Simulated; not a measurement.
Reactions of `CB(O)[SiH2][SiH3]`.

Isolated molecules relaxed with PBE0-D4/def2-TZVP; ΔE leaves out vibrations. CCSD(T)/CBS is the MP2 limit (def2-TZVPP, def2-QZVPP) plus CCSD(T) − MP2 in def2-TZVPP, frozen cores. This one scheme is used for every species, atoms too. DFT in def2-TZVPP. Open shells (•) are unrestricted, without spin–orbit coupling. Spin–orbit coupling would lower the free atoms: a little for B, C, O, Si. Elements past krypton have def2 core potentials. Bonds to I, Sn are less sure, by a few kJ/mol each and by 10 to 20 or more in all where they break to atoms, as the def2 sets lack core-valence functions. One conformer a species, not always the lowest.

| reaction | HF/CBS(def2) (kJ/mol) | PBE-D4 (kJ/mol) | B2PLYP (kJ/mol) | PBE0-D4 (kJ/mol) |
| --- | --- | --- | --- | --- |
| `CB(O)[SiH2][SiH3]` + H₂S → `OB(S)[SiH2][SiH3]` + CH₄ | -70 | -78 | -76 | -77 |
| `CB(O)[SiH2][SiH3]` + NH₃ → `CB(N)[SiH2][SiH3]` + H₂O | 7 | -1 | 2 | -2 |
| `CB(O)[SiH2][SiH3]` + HI → `CB(O)[SiH2]I` + SiH₄ | -99 | -70 | -85 | -75 |
| `CB(O)[SiH2][SiH3]` → `CB(O)[SiH3]` + `[SiH2]` | 215 | 260 | 237 | 265 |
| `CB(O)[SiH2][SiH3]` + `[OH][SnH3]` → `[SiH3][O][SnH3]` + `CB(O)[SiH3]` | -131 | -69 | -102 | -78 |
| `CB(O)[SiH2][SiH3]` + H₂ → `CB(O)[SiH3]` + SiH₄ | -46 | 3 | -21 | -3 |
| `CB(O)[SiH2][SiH3]` → B• + C• + 9 H• + O• + 2 Si• | 3695 | 4886 | 4799 | 4842 |
| `CB(O)[SiH2][SiH3]` + `NB(O)Cl` → `NB(Cl)O[SiH3]` + `CB(O)[SiH3]` | -103 | -46 | -78 | -53 |
| `CB(O)[SiH2][SiH3]` → `C[SiH2]OB[SiH3]` | -102 | -41 | -75 | -49 |
| `CB(O)[SiH2][SiH3]` + H–F → `CB(O)F` + `[SiH3][SiH3]` | -211 | -156 | -183 | -162 |

(1) Give the CCSD(T)/CBS values in the same order. (Estimate.)

Largest T1 diagnostic: 0.014, for `OB(S)[SiH2][SiH3]`.

Results:

(1) The calculation gave: -75, -2, -86, 245, -97, -11, 4853, -73, -70, -167 kJ/mol.

Wall-clock times of runs on species here (2 to 15 atoms): PBE-D4/def2-TZVPP single point (21 runs), 0.1 to 3.7 s each; CCSD(T)/def2-QZVPP single point (10 runs), 0.15 s to 1.9 min each; CCSD(T)/def2-TZVPP single point (21 runs), 0.1 s to 10 min each; MP2/def2-QZVPP single point (11 runs), 8.5 to 36 s each. They ran on 2 to 4 threads of various AMD EPYC, Arm Neoverse and Intel Xeon processors (where recorded). Some hosts were shared with other jobs. The program was a development build.
